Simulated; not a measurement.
Q: Coulomb parameter of the 5d shell of the tungsten ion W3+ in the model configuration [Xe] 4f14 5d2 6p1, as a second difference U = [E(n + 1) + E(n - 1) - 2 E(n)] / (1)^2 with all orbitals relaxed. "Bare": the charge of the atom changes with n. "Screened": the 6p shell takes up the change at fixed total charge, which measures U(5d,5d) + U(6p,6p) - 2 U(5d,6p). Calculated with a radial shooting solver on a logarithmic mesh with Libxc functionals: scalar-relativistic Kohn-Sham, PBE, spin-unpolarised, spherical densities, finite nucleus; Fermi nuclear charge, rms radius 5.3658 fm. Estimate both.

A: U(bare) = 12.066 eV, U(screened by 6p) = 1.763 eV, against the Slater integral F0(5d,5d) = 14.460 eV with frozen orbitals.

Run times: 5 timed runs behind this needed 0.16 to 0.18 s of wall time each (median 0.18 s), on one thread (processor not recorded).
